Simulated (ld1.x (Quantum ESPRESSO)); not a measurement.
# Logarithmic derivatives: lutetium (Lu), PAW

```
Element                 : Lu (Z = 71)
Generator               : ld1.x (Quantum ESPRESSO) 7.5
Type                    : PAW
Functional              : PBEsol
Relativity              : scalar-relativistic
Frozen core             : [Kr] 4d10 4f14
Valence charge          : 11
Reference configuration : 5s2 5p6 5d1 6s2 6p0
Partial waves           : 5s (bound): rcut 1.95, rcutus 2.20 bohr; 6s (bound): rcut 1.95, rcutus 2.20 bohr; 5p (bound): rcut 1.95, rcutus 2.05 bohr; 6p (bound, empty): rcut 1.95, rcutus 2.05 bohr; 5d (bound): rcut 2.05, rcutus 2.35 bohr; 5d channel at 0.35 Ry: rcut 2.05, rcutus 2.35 bohr
Local potential         : all-electron potential smoothed inside 1.60 bohr (lloc = -2)
Core correction         : Bessel-smoothed model core inside 1.80 bohr
Augmentation charge     : PSQ, inside the norm-conserving radii
```

The phase is arctan(r·u′/u) with u = r·R(r), unwrapped; energies in Ry, scanned from -6 to 5 Ry. A pole is an energy at which the radial function vanishes at the test radius. The pseudo phase is shifted by a multiple of π to meet the all-electron one at the reference energy, and phase errors are pseudo minus all-electron; the curves can meet again beyond the range given. Levels narrower than the energy grid can be missing from the lists of poles.

For each channel, where are the poles, and over which energies does the pseudopotential scatter like the atom?

| channel | radius (bohr) | reference energy (Ry) | poles, all-electron | poles, pseudo | unbroken range about the reference energy with phases within 0.05 rad | phase error 1 Ry above the reference energy (rad) |
| --- | --- | --- | --- | --- | --- | --- |
| s | 2.54 | -0.34 | -4.42, 3.49 | -4.42, 3.26 | below 4.5 | -0.005 |
| p | 2.54 | -0.10 | -2.09 | -2.09 | the whole range | +0.003 |
| d | 2.54 | -0.13 | 0.99 | 0.99 | below 3.0 | -0.000 |

The ghost test of this file was not conclusive. Its overlap operator is not positive definite in a basis up to 400 Ry (lowest eigenvalue p -0.02), so the file is unfit for use: the generalised eigenproblem breaks down once the basis is large enough, and its test numbers describe a broken file.

Phases in the p channel:

| E (Ry) | all-electron | pseudo |
| --- | --- | --- |
| -6.00 | 1.393 | 1.393 |
| -5.74 | 1.387 | 1.388 |
| -5.48 | 1.382 | 1.382 |
| -5.22 | 1.375 | 1.375 |
| -4.96 | 1.367 | 1.368 |
| -4.70 | 1.359 | 1.359 |
| -4.44 | 1.348 | 1.349 |
| -4.18 | 1.336 | 1.336 |
| -3.92 | 1.320 | 1.321 |
| -3.66 | 1.300 | 1.300 |
| -3.40 | 1.270 | 1.270 |
| -3.14 | 1.220 | 1.221 |
| -2.88 | 1.115 | 1.115 |
| -2.62 | 0.688 | 0.689 |
| -2.36 | -1.179 | -1.179 |
| -2.10 | -1.567 | -1.567 |
| -1.84 | -1.673 | -1.673 |
| -1.58 | -1.728 | -1.728 |
| -1.32 | -1.767 | -1.767 |
| -1.06 | -1.801 | -1.801 |
| -0.80 | -1.835 | -1.835 |
| -0.54 | -1.871 | -1.871 |
| -0.28 | -1.913 | -1.913 |
| -0.02 | -1.964 | -1.964 |
| 0.24 | -2.031 | -2.030 |
| 0.50 | -2.123 | -2.123 |
| 0.76 | -2.259 | -2.257 |
| 1.02 | -2.473 | -2.469 |
| 1.28 | -2.816 | -2.804 |
| 1.54 | -3.289 | -3.268 |
| 1.80 | -3.738 | -3.715 |
| 2.06 | -4.043 | -4.023 |
| 2.32 | -4.233 | -4.215 |
| 2.58 | -4.354 | -4.339 |
| 2.84 | -4.438 | -4.423 |
| 3.10 | -4.498 | -4.484 |
| 3.36 | -4.543 | -4.530 |
| 3.62 | -4.579 | -4.566 |
| 3.88 | -4.609 | -4.595 |
| 4.14 | -4.633 | -4.619 |
| 4.40 | -4.654 | -4.639 |
| 4.66 | -4.673 | -4.657 |
| 4.92 | -4.689 | -4.673 |

The run behind this took 3.8 s on one thread (processor not recorded).
